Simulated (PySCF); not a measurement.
Order these species by their calculated properties.

Each SMILES stands for a single optimised conformer of the isolated species, non-relativistic unless stated; the electronic structure was computed with PySCF and density fitting.

The conformers computed, where there is a choice (atom-mapped SMILES and torsion angles):
- `[CH2:1]=[CH:2][C:3](=[CH2:4])[NH:5][CH:6]=[O:7]`: C1–C2–C3–C4 180°, C2–C3–N5–C6 180°, C3–N5–C6–O7 0°
- `[CH2:1]=[CH:2]/[CH:3]=[N:4]/[NH2:5]`: C1–C2–C3–N4 179°, H–N5–N4–C3 17°, H–N5–N4–C3 158°
- `[CH3:1]/[C:2]([SiH3:3])=[CH:4]\[CH2:5][F:6]`: C2–C4–C5–F6 179°
- `[F:1][CH2:2][C@@H:3]1[CH2:4][CH2:5][SiH2:6]1`: F1–C2–C3–C4 64°
- `[CH2:1]=[C:2]=[CH:3][CH2:4][NH:5][CH:6]=[O:7]`: C2–C3–C4–N5 1°, C3–C4–N5–C6 -119°, C4–N5–C6–O7 -6°
- `[CH:1]#[C:2][CH2:3][CH2:4][NH2:5]`: C2–C3–C4–N5 180°, H–N5–C4–C3 -60°, H–N5–C4–C3 60°
- `[CH3:1][n:2]1[cH:3][cH:4][c:5]([OH:6])[cH:7]1`: H–O6–C5–C4 180°

The conformers of `F[SiH]1CCCC1` aren't listed.

(1) Rank by HOMO energy, lowest first (wB97X-D/def2-SVPD at GFN2-xTB geometries).
A. `C[C@@H]1[SiH2]C[C@@H]1F`
B. `C(NC(=C)C=C)=O`
C. `C=C/C=N/N`
D. `[C-]#[N+]C(C)C`

(2) Rank by HOMO–LUMO gap, lowest first (wB97X-D/def2-SVPD at GFN2-xTB geometries).
A. `N1N=CCC1`
B. `C/C([SiH3])=C\CF`
C. `[N+](C(C)C)#[C-]`
D. `C=CC(=C)NC=O`

(3) Rank by lowest singlet excitation, lowest first (TDDFT wB97X-D/def2-SVPD at GFN2-xTB geometries).
A. `C1=NNCC1`
B. `FC[C@@H]1CC[SiH2]1`
C. `[C-]#[N+]C(C)C`
D. `F[SiH]1CCCC1`
E. `C/C([SiH3])=C\CF`
F. `C=C=CCNC=O`

(4) Rank by static isotropic polarisability, highest first (wB97X-D/def2-SVPD at GFN2-xTB geometries).
A. `C[C@@H]1[SiH2]C[C@@H]1F`
B. `C/C([SiH3])=C\CF`
C. `C1=NNCC1`
D. `F[SiH]1CCCC1`
E. `[C-]#[N+]C(C)C`
F. `C=CC(=C)NC=O`
G. `C#CCCN`

(5) Rank by electronic spatial extent ⟨r²⟩ about the centre of nuclear charge, highest first (wB97X-D/def2-SVPD at GFN2-xTB geometries).
A. `C[C@@H]1[SiH2]C[C@@H]1F`
B. `C#CCCN`
C. `N(C=O)C(C=C)=C`
D. `FC[C@@H]1CC[SiH2]1`

(6) Rank by smallest rotational constant, lowest first (GFN2-xTB).
A. `Cn1ccc(O)c1`
B. `C=C/C=N/N`
C. `C=CC(=C)NC=O`
D. `C#CCCN`

(7) Give the two extremes of that set in cm⁻¹.

## Answers

(1) D (-10.52 eV), A (-9.71 eV), B (-8.57 eV), C (-7.93 eV).

(2) D (9.13 eV), A (10.12 eV), B (10.85 eV), C (12.60 eV).

(3) A (5.70 eV), F (5.86 eV), E (6.89 eV), B (7.05 eV), D (7.50 eV), C (8.11 eV).

(4) B (77.8 au), F (75.9 au), A (72.3 au), D (68.3 au), G (56.5 au), E (53.4 au), C (48.9 au).

(5) C (850 bohr²), D (743 bohr²), A (720 bohr²), B (560 bohr²).

(6) C (1.357 GHz), A (1.607 GHz), D (2.176 GHz), B (2.227 GHz).

(7) `C=CC(=C)NC=O`: 0.0452 cm⁻¹; `C=C/C=N/N`: 0.0743 cm⁻¹.

Time and hardware: 11 timed runs behind this (inputs of 11 to 15 atoms) took 12 to 63 s of wall time each (median 32 s), on one thread of various Arm Neoverse processors (where recorded). Some hosts were shared with other jobs.
